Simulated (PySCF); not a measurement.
B(H)3(HNMe2) (C2H10BN), SMILES B.CNC (of its parts, which are bonded in the computed structure), neutral, multiplicity 1.

The structure is a stationary point at PBE-D3(BJ)/def2-SVP. The isomer is the one that the SMILES or the coordinates give; other isomers of the formula were not compared.

Level of theory: PBE0/def2-TZVP (PySCF).

The molecule is in vacuum.

Question: Estimate the frontier levels, gap, dipole moment and polarisability. (An estimate is asked for; the answer gives what the named calculation found.)

Answer: 
```json
{
 "highest_occupied_level": "-7.66 eV",
 "lowest_empty_level": "0.42 eV",
 "orbital_gap": "8.08 eV",
 "dipole_moment": "5.22 D",
 "quadrupole, principal values (traceless, Buckingham form, about the centre of nuclear charge)": "-8.98, 4.18, 4.79 D·Å",
 "mean_static_polarisability": "53.5 bohr³ (7.93 Å³)",
 "polarisability_principal_values": "48.6, 55.5, 56.4 bohr³"
}
```
